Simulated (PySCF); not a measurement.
This PySCF input asks for the NMR shieldings of `C=CC/C=C/[O][GeH3]`, C5H10GeO; the geometry comes from PBE0-D3(BJ)/def2-SVP.

```python
import basis_set_exchange as bse
import numpy as np
from pyscf import gto, dft
from pyscf.prop import nmr

atoms = """
C    -3.123585    0.912381   -0.586648
C    -2.335470    0.166242    0.188158
C    -1.295440   -0.794584   -0.297111
C     0.103683   -0.475965    0.155832
C     0.500941    0.734139    0.573186
O     1.730491    1.097473    0.976380
Ge    3.131412   -0.032785    1.043150
H    -3.870430    1.587618   -0.160293
H    -3.052157    0.873496   -1.678728
H    -2.429163    0.248600    1.278764
H    -1.555726   -1.805825    0.066502
H    -1.337967   -0.858740   -1.399983
H     0.827547   -1.299006    0.112520
H    -0.205282    1.572518    0.614314
H     2.796024   -1.183223    2.007600
H     4.260432    0.857592    1.567736
H     3.414461   -0.562338   -0.373121
"""
names = dict.fromkeys(["C", "O", "Ge", "H"], "pcSseg-1")
basis = {el: gto.basis.parse(bse.get_basis(n, elements=[el], fmt="nwchem")) for el, n in names.items()}
mol = gto.M(atom=atoms, basis=basis, charge=0, verbose=0)
mf = dft.RKS(mol, xc="PBE0")
mf.grids.level = 2
mf.grids.alignment = dft.numint.BLKSIZE   # the property module wants whole blocks of grid points
mf.conv_tol = 1e-9
mf.kernel()

calc = nmr.RKS(mf)   # GIAO
C = mf.mo_coeff
Co = C[:, mf.mo_occ > 0]
resp = mf.gen_response(singlet=True, hermi=2)
def vind(x):   # induced exchange potential for any number of trial vectors
    d = np.einsum("pi,xij,qj->xpq", C, 2 * x.reshape(-1, C.shape[1], Co.shape[1]), Co, optimize=True)
    return np.einsum("xpq,pi,qj->xij", resp(d - d.transpose(0, 2, 1)), C, Co, optimize=True).ravel()
mo1, _ = nmr.rhf.solve_mo1(calc, with_cphf=vind)
sigma = calc.kernel(mo1)
for i, s in enumerate(sigma):   # ppm
    print("%2d %-2s %9.2f" % (i, mol.atom_pure_symbol(i), np.trace(s) / 3))
```

Q: What are the results?

A: 
```
 0 C      60.07
 1 C      38.44
 2 C     148.57
 3 C      78.93
 4 C      26.42
 5 O     231.96
 6 Ge   1430.17
 7 H      25.94
 8 H      25.90
 9 H      25.28
10 H      28.52
11 H      28.47
12 H      26.81
13 H      24.71
14 H      26.18
15 H      26.37
16 H      26.17
```

These numbers come from an equivalent density-fitted implementation of the same equations, which agrees with the script to about 0.01 ppm for H and up to a few tenths of a ppm for heavy atoms, so last digits may differ.

Q: Turn these shieldings into chemical shifts. Referencing at the same level of theory: TMS for 13C (184.41 ppm), 1H (31.27 ppm); 17O (334.56 ppm) vs H2O; 73Ge (1330.28 ppm) vs GeMe4.

A: Averaging equivalent atoms: C 4: 158.0; C 1: 146.0; C 0: 124.3; C 3: 105.5; C 2: 35.8; O 5: 102.6; Ge 6: -100; H 13: 6.55; H 9: 5.98; H 8: 5.37; H 7: 5.33; H 14/15/16: 5.02; H 12: 4.46; H 10/11: 2.77 ppm. Experimental scales use liquid or dissolved standards, which lie at an offset from isolated H2O (liquid H2O: subtract about 36 ppm).

Relativistic effects, spin–orbit coupling among them, are left out; they matter for Ge and for the light atoms bonded to it.

Size and cost of the density-fitted run: 193 basis functions, 29 s wall time on 1 thread of an Arm Neoverse V1, shared host; peak memory 0.98 GiB.
